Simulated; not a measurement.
Question: Coulomb parameter of the 5d shell of the mercury ion Hg3+ in the model configuration [Xe] 4f14 5d7.5 6s1.5, as a second difference U = [E(n + 0.5) + E(n - 0.5) - 2 E(n)] / (0.5)^2 with all orbitals relaxed. "Bare": the charge of the atom changes with n. "Screened": the 6s shell takes up the change at fixed total charge, which measures U(5d,5d) + U(6s,6s) - 2 U(5d,6s). Calculated with a radial shooting solver on a logarithmic mesh with Libxc functionals: scalar-relativistic Kohn-Sham, PBE, spin-unpolarised, spherical densities, finite nucleus; Fermi nuclear charge, rms radius 5.4648 fm. Estimate both.

Answer: U(bare) = 14.570 eV, U(screened by 6s) = 1.547 eV, against the Slater integral F0(5d,5d) = 18.237 eV with frozen orbitals.

Cost: 5 timed runs behind this took 0.16 to 0.19 s of wall time each (median 0.18 s), on one thread of Intel Xeon Platinum 8488C. The hosts were shared with other jobs.
